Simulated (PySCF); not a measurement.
Trend along the alkali metals: MF molecules

PBE0 with triple-zeta basis sets in PySCF, for the lowest determinant that a PBE0 search found; no spin–orbit coupling. De refers to high-spin ground-configuration atoms. A positive dipole means M(−)F(+).

| M | basis | state (unpaired electrons) | Re (Å) | ωe (cm⁻¹) | De (eV) | μ (D) |
| --- | --- | --- | --- | --- | --- | --- |
| Li | x2c-TZVPPall | singlet (closed shell) | 1.565 | 922 | 5.61 | -6.18 |
| K | x2c-TZVPPall | singlet (closed shell) | 2.187 | 427 | 4.73 | -8.53 |
| Rb | def2-TZVPP | singlet (closed shell) | 2.331 | 370 | 4.62 | -8.92 |
| Cs | def2-TZVPP | singlet (closed shell) | 2.354 | 363 | 5.01 | -7.68 |
| Fr | cc-pVTZ-X2C/cc-pVTZ-DK | singlet (closed shell) | 2.392 | 361 | 4.94 | -7.39 |

Problem. The row for M = Na is missing. Estimate Re, ωe and De as the mean of the rows for Li and K, and compare with the calculation.

Solution. The means are 1.876 Å, 674 cm⁻¹ and 5.17 eV. PBE0 in x2c-TZVPPall gives NaF as a singlet (closed shell) with Re = 1.922 Å, ωe = 540 cm⁻¹, De = 4.56 eV, so the estimate is off by -4.6 pm, +25 % and +0.61 eV.

The rows differ in basis set, which adds steps of its own.

Spin–orbit coupling is left out, which matters for elements this heavy, above all for dissociation energies.
